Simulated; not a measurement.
Polarisability of neutral strontium, [Kr] 5s2, at imaginary frequency. Method: non-relativistic Kohn-Sham, LDA (Slater exchange, Perdew-Wang correlation), spin-unpolarised, spherical densities, point nucleus; relativity is left out, which matters for an element this heavy; computed with a radial shooting solver on a logarithmic mesh with Libxc functionals. Response by self-consistent Sternheimer equations with the Hartree and adiabatic LDA kernel.

w (hartree)  alpha1(iw) (bohr^3)  alpha2(iw) (bohr^5)
0.00266                    188.4                 4958
0.0143                     185.2                 4853
0.0360                     169.1                 4363
0.0697                     132.4                 3385
0.118                      86.50                 2293
0.186                      50.27                 1409
0.280                      28.42                805.9
0.413                      16.54                438.3
0.605                      10.03                230.1
0.892                      6.119                116.9
1.35                       3.526                56.66
2.12                       1.799                25.09
3.59                      0.7794                9.418
6.94                      0.2778                2.658
17.5                     0.06635               0.4365

Static values: alpha1 = 188.5 bohr^3 (27.93 angstrom^3; uncoupled 352.6), alpha2 = 4962 bohr^5, alpha3 = 121500 bohr^7. C6 = 2969, C8 = 387400, triple-dipole C9 = 408000 atomic units. One-pole (London) frequency 4 C6 / (3 alpha1^2) = 0.111 hartree, against 0.132 for minus the highest occupied eigenvalue. The dipole shielding factor is 1.000, as the force sum rule N/Z = 1.000 demands. Recommended static value: 197.2 bohr^3 (Schwerdtfeger and Nagle, 2023 table).

The run behind this took 0.55 s of wall time on one thread (processor not recorded).
